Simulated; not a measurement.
A nucleus of charge 92.8 with 91 electrons, 91 electrons, occupied as [Rn] 5f5.

Method: Dirac Kohn-Sham, BLYP, spin-unpolarised, spherical densities, point nucleus; open shells fill j = l - 1/2 first; computed with a radial shooting solver on a logarithmic mesh with Libxc functionals.

Energy parts (hartree):
total: -28719.7070
kinetic: 35423.7777
electron-nucleus: -74327.4505
Hartree: 10671.7620
exchange-correlation: -487.7962

Orbitals (lengths in bohr, moments of r in powers of bohr; r(max) is where P^2 peaks):
[
 {"orbital": "1s1/2", "occ.": "2", "eigenvalue (hartree)": "-4348.509", "r(max)": "0.007982"},
 {"orbital": "2s1/2", "occ.": "2", "eigenvalue (hartree)": "-814.9531", "r(max)": "0.04787"},
 {"orbital": "2p1/2", "occ.": "2", "eigenvalue (hartree)": "-785.8482", "r(max)": "0.03409"},
 {"orbital": "2p3/2", "occ.": "4", "eigenvalue (hartree)": "-638.8538", "r(max)": "0.04314"},
 {"orbital": "3s1/2", "occ.": "2", "eigenvalue (hartree)": "-206.4480", "r(max)": "0.1352"},
 {"orbital": "3p1/2", "occ.": "2", "eigenvalue (hartree)": "-193.2653", "r(max)": "0.1251"},
 {"orbital": "3p3/2", "occ.": "4", "eigenvalue (hartree)": "-159.3166", "r(max)": "0.1431"},
 {"orbital": "3d3/2", "occ.": "4", "eigenvalue (hartree)": "-138.6003", "r(max)": "0.1099"},
 {"orbital": "3d5/2", "occ.": "6", "eigenvalue (hartree)": "-131.7500", "r(max)": "0.1147"},
 {"orbital": "4s1/2", "occ.": "2", "eigenvalue (hartree)": "-53.03736", "r(max)": "0.3008"},
 {"orbital": "4p1/2", "occ.": "2", "eigenvalue (hartree)": "-47.09226", "r(max)": "0.2967"},
 {"orbital": "4p3/2", "occ.": "4", "eigenvalue (hartree)": "-38.20254", "r(max)": "0.3315"},
 {"orbital": "4d3/2", "occ.": "4", "eigenvalue (hartree)": "-28.78250", "r(max)": "0.3191"},
 {"orbital": "4d5/2", "occ.": "6", "eigenvalue (hartree)": "-27.15330", "r(max)": "0.3291"},
 {"orbital": "4f5/2", "occ.": "6", "eigenvalue (hartree)": "-14.76658", "r(max)": "0.2794"},
 {"orbital": "4f7/2", "occ.": "8", "eigenvalue (hartree)": "-14.33893", "r(max)": "0.2837"},
 {"orbital": "5s1/2", "occ.": "2", "eigenvalue (hartree)": "-12.00817", "r(max)": "0.6239"},
 {"orbital": "5p1/2", "occ.": "2", "eigenvalue (hartree)": "-9.68915", "r(max)": "0.6417"},
 {"orbital": "5p3/2", "occ.": "4", "eigenvalue (hartree)": "-7.56484", "r(max)": "0.7139"},
 {"orbital": "5d3/2", "occ.": "4", "eigenvalue (hartree)": "-4.18657", "r(max)": "0.7707"},
 {"orbital": "5d5/2", "occ.": "6", "eigenvalue (hartree)": "-3.87284", "r(max)": "0.7945"},
 {"orbital": "5f5/2", "occ.": "5", "eigenvalue (hartree)": "-0.43345", "r(max)": "1.037"},
 {"orbital": "5f7/2", "occ.": "0", "eigenvalue (hartree)": "-0.40273", "r(max)": "1.060"},
 {"orbital": "6s1/2", "occ.": "2", "eigenvalue (hartree)": "-2.09156", "r(max)": "1.334"},
 {"orbital": "6p1/2", "occ.": "2", "eigenvalue (hartree)": "-1.43469", "r(max)": "1.461"},
 {"orbital": "6p3/2", "occ.": "4", "eigenvalue (hartree)": "-1.10580", "r(max)": "1.667"}
]

The highest occupied level is 5f5/2 at -11.795 eV. Summed over all electrons, <r^2> = 59.64 bohr^2, which gives a Langevin (diamagnetic) susceptibility term of -47.2 x 10^-6 cm^3/mol.

Time and hardware: the calculation behind this took 0.21 s of wall time on one thread (processor not recorded).
